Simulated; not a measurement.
Relaxation of BClH6OSi (10 atoms, charge 0, multiplicity 1), to a largest force component of 0.03 eV/Å in at most 50 steps.

Theory: RKS PBE0/def2-SVP.

```xyz
10
Properties=species:S:1:pos:R:3:forces:R:3
B -0.005 -0.346 0.153 -0.06 -0.81 0.92
O -0.072 -0.947 1.383 0.04 0.10 -1.12
H -0.973 -1.200 1.620 0.04 0.01 0.01
H 1.061 -0.017 -0.294 -0.02 -0.01 0.04
Cl -1.458 -0.177 -0.850 0.06 0.02 0.03
Si -0.300 2.665 1.062 -0.05 0.70 -0.06
H -1.722 2.891 0.670 0.00 0.00 0.01
H 0.057 3.593 2.183 0.00 -0.04 -0.05
H 0.595 2.935 -0.104 -0.04 -0.03 0.04
H -0.127 1.273 1.514 0.02 0.07 0.18
```

Task: Where does it end, and by what steps?

Result: The run ended unconverged. The force dipped under the threshold on the way, but the program's further checks kept it going. After 49 steps the energy has fallen by 0.282 eV; H4 moved furthest, 2.42 Å.

```
step  energy less start (eV)  largest force component (eV/Å)  accepted
   0                  0.0000                           1.118       yes
   2                 -0.1955                           0.528       yes
   4                 -0.2219                           0.524       yes
   6                 -0.2315                           0.101       yes
   8                 -0.2367                           0.072       yes
  10                 -0.2379                           0.110        no
  12                 -0.2396                           0.095       yes
  14                 -0.2401                           0.029       yes
  16                 -0.2407                           0.116       yes
  18                 -0.2411                           0.149        no
  20                 -0.2428                           0.042       yes
  22                 -0.2444                           0.104       yes
  24                 -0.2426                           0.334        no
  26                 -0.2474                           0.084       yes
  28                 -0.2505                           0.054       yes
  30                 -0.2534                           0.169       yes
  32                 -0.2362                           0.412        no
  34                 -0.2574                           0.021       yes
  36                 -0.2609                           0.117       yes
  38                 -0.2652                           0.453       yes
  40                 -0.2700                           0.369       yes
  42                 -0.2777                           0.090       yes
  44                 -0.2794                           0.182       yes
  46                 -0.2809                           0.156       yes
  48                 -0.2821                           0.062       yes
  49                 -0.2822                           0.087       yes
```

```xyz
10
Properties=species:S:1:pos:R:3
B -0.012 -1.157 -0.152
O 0.190 -1.033 1.160
H 0.045 -0.140 1.505
H 0.134 -2.223 -0.682
Cl -0.516 0.230 -1.138
Si -0.561 3.007 1.316
H -1.916 2.903 0.707
H -0.540 4.100 2.332
H 0.471 3.263 0.273
H -0.240 1.722 2.018
```

The run took 66 s on 2 threads of Intel(R) Xeon(R) 6975P-C (Granite Rapids), on a shared host, peak memory 0.2 GiB.
